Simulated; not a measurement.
Po48+, configuration [Kr] (the NIST ground configuration). Method: scalar-relativistic Kohn-Sham, PBE, spin-unpolarised, spherical densities, point nucleus; computed with a radial shooting solver on a logarithmic mesh with Libxc functionals.

Normalised radial functions P(r) = r R(r), r in bohr:

r	2p	3s	3p
0.0005973	0.0122	0.3070	0.0065
0.0008561	0.0220	0.3975	0.0116
0.001217	0.0390	0.5059	0.0206
0.001745	0.0700	0.6366	0.0371
0.002501	0.1255	0.7810	0.0664
0.003585	0.2237	0.9215	0.1181
0.005097	0.3890	1.0212	0.2050
0.007306	0.6717	1.0244	0.3523
0.01047	1.1231	0.8407	0.5841
0.01489	1.7696	0.3939	0.9053
0.02134	2.6189	-0.3540	1.2939
0.03059	3.4809	-1.2051	1.5896
0.04384	3.9638	-1.6392	1.4713
0.06234	3.6401	-1.0153	0.6040
0.08936	2.4577	0.7757	-1.0114
0.1281	1.0765	2.5086	-2.4552
0.1821	0.2672	2.5955	-2.5324
0.261	0.0277	1.2921	-1.3612
0.3741	0.0009	0.2769	-0.3365
0.5363	0.0000	0.0194	-0.0293
0.7625	0.0000	0.0003	-0.0007
1.093	0.0000	0.0000	0.0000

2p: eigenvalue -16822.3 eV, 0 radial nodes, <r> = 0.0596 bohr, 90 % of the charge inside 0.0973 bohr. 3s: eigenvalue -6455.8 eV, 2 radial nodes at r = 0.0183, 0.0778 bohr, <r> = 0.167 bohr, 90 % of the charge inside 0.244 bohr. 3p: eigenvalue -5746.2 eV, 1 radial node at r = 0.0723 bohr, <r> = 0.168 bohr, 90 % of the charge inside 0.251 bohr.

Cost: the run behind this took 0.1 s of wall time on one thread (processor not recorded).
